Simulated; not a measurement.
Reactions of CH4FIn, SMILES `F[CH2][InH2]`.

Computed with an electronic-structure code on PBE0-D4/def2-TZVP structures; ΔE is electronic, products minus reactants. CBS: MP2 limit from def2 TZ/QZ plus the TZ coupled-cluster correction, frozen cores. This one scheme is used for every species. def2 core potentials past Kr. For In outer-core shells are correlated without core-valence functions, which leaves a few kJ/mol of doubt a bond. Each species was taken in one conformer, which may not be the lowest. Close contacts that the SMILES don't draw, and that count in the energies: S···B 2.08 Å in `B[SiH](F)S`; S···B 2.09 Å in `B[SiH](F)[S][InH2]`; In···N 2.39 Å in `N[SiH2][NH][InH2]`.

```csv
reaction,CCSD(T)/CBS(def2) (kJ/mol)
`F[CH2][InH2]` + `C=C(F)[SiH3]` → `[SiH3][InH2]` + `C=C(F)CF`,-54
`F[CH2][InH2]` + `B[SiH](F)S` → `B[SiH](F)[S][InH2]` + `CF`,?
`F[CH2][InH2]` + `C=C(F)C(F)F` → `FC/C=C(/F)C(F)F` + `[InH3]`,3
`F[CH2][InH2]` + `FCOC(F)F` → `FCC(F)OC(F)F` + `[InH3]`,?
`F[CH2][InH2]` + `C=N` → `C=[N][InH2]` + `CF`,-38
`F[CH2][InH2]` + `N[SiH2]N` → `N[SiH2][NH][InH2]` + `CF`,-105
`F[CH2][InH2]` + `B[SiH](B)CF` → `[BH2][InH][CH2]F` + `B[SiH2]CF`,-10
```

Task: Fill in the missing values. (An estimate is asked.)

Result: the program gave: `F[CH2][InH2]` + `B[SiH](F)S` → `B[SiH](F)[S][InH2]` + `CF`: -188.3 kJ/mol; `F[CH2][InH2]` + `FCOC(F)F` → `FCC(F)OC(F)F` + `[InH3]`: -17.0 kJ/mol.

Largest T1 diagnostic: 0.015, for `C=[N][InH2]`.

Wall times of runs on species here (4 to 12 atoms): PBE0-D4/def2-TZVP relaxation (19 runs), 4.2 s to 1.7 min each on 2 to 8 threads, plus one NVIDIA H100 GPU for 2 of the runs; PBE0-D4/def2-TZVP vibrational analysis (16 runs), 7.5 s to 4.5 min each on 2 to 8 threads. They ran on various AMD EPYC, Arm Neoverse and Intel Xeon processors (where recorded). Some hosts and some GPUs were shared with other jobs. The program was a development build.
